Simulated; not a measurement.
Gas-phase electronic energies from the program, PBE0-D4/def2-TZVP geometries. CBS: MP2 limit from def2 TZ/QZ plus the TZ coupled-cluster correction, frozen cores. DFT in def2-TZVPP. For Ge outer-core shells are correlated without core-valence functions, which leaves a few kJ/mol of doubt a bond. Scalar relativity is left out up to krypton. One conformer a species, not always the lowest.

`O[SiH2][SiH]([SiH3])S` + `[F][GeH2][CH2]Cl` → `[F][GeH2][CH2][SiH3]` + `O[SiH2][SiH](S)Cl`  (redistribution)

`O[SiH2][SiH]([SiH3])S`:

Z-matrix (Å, degrees):
```
Si
Si 1 2.337
O 1 1.657 2 104.3
H 1 1.491 2 110.6 3 119.3
H 1 1.492 2 112.3 3 -120.7
S 2 2.148 1 106.0 3 -41.9
Si 2 2.337 1 111.9 3 -158.7
H 2 1.492 1 110.5 3 79.3
H 3 0.958 1 118.0 2 174.0
H 6 1.346 2 94.0 1 36.3
H 7 1.487 2 110.6 1 171.7
H 7 1.486 2 109.8 1 51.2
H 7 1.488 2 109.5 1 -68.4
```

`[F][GeH2][CH2]Cl`:

```xyz
8

F    -1.499    0.377    1.481
Ge    0.005    0.688    0.663
C     0.210   -0.745   -0.651
Cl   -0.906   -0.531   -2.016
H    -0.125    2.066    0.006
H     1.095    0.618    1.746
H     1.226   -0.767   -1.044
H    -0.006   -1.706   -0.184
```

`[F][GeH2][CH2][SiH3]`:

Z-matrix (Å, degrees):
```
Ge
C 1 1.940
F 1 1.749 2 106.2
H 1 1.537 2 114.2 3 115.5
H 1 1.537 2 112.5 3 -115.1
Si 2 1.878 1 113.7 3 39.6
H 2 1.095 1 107.7 3 160.7
H 2 1.093 1 109.1 3 -83.1
H 6 1.487 2 109.9 1 49.8
H 6 1.483 2 110.7 1 -71.0
H 6 1.488 2 109.7 1 168.9
```

`O[SiH2][SiH](S)Cl`:

```xyz
10

O    -1.436   -0.622   -1.226
Si   -0.956    0.738   -0.419
Si    0.869    0.125    0.915
S     2.522   -0.478   -0.281
Cl    0.129   -1.445    2.061
H    -1.689   -1.373   -0.685
H    -2.039    1.297    0.438
H    -0.576    1.724   -1.459
H     1.422    1.127    1.856
H     1.756   -1.093   -1.200
```

```json
{"level": "ωB97M-V", "ΔE (kJ/mol)": "-183.2"}
{"level": "MP2/def2-TZVPP", "ΔE (kJ/mol)": "-187.9"}
{"level": "CCSD/def2-TZVPP", "ΔE (kJ/mol)": "-177.4"}
{"level": "HF/CBS(def2)", "ΔE (kJ/mol)": "-186.8"}
```

Task: What does CCSD(T)/CBS give? (Best estimate.)

Result: Computed: -178.5 kJ/mol. The listed levels differ from it by -4.7, -9.4, 1.1, -8.3 kJ/mol.

Largest T1 diagnostic among the species: 0.013.

From PBE to PBE0 (25 % exact exchange), in def2-TZVPP and without D4, ΔE moves by −7.1 kJ/mol.

CCSD(T)/CBS has its own doubt, a few kJ/mol and more with outer-core shells, so smaller differences from it don't rank the levels.

Wall-clock times of runs on species here (8 to 13 atoms): PBE0-D4/def2-TZVPP single point (4 runs), 1.9 to 6 s each; wB97M-V/def2-TZVPP single point (4 runs), 6 to 21 s each; PBE0-D4/def2-TZVP relaxation (4 runs), 20 to 85 s each; CCSD(T)/def2-TZVPP single point (4 runs), 44 s to 16 min each. They ran on 4 threads of various Arm Neoverse and Intel Xeon processors. The hosts were shared, so the times are rough. The program was a development build.
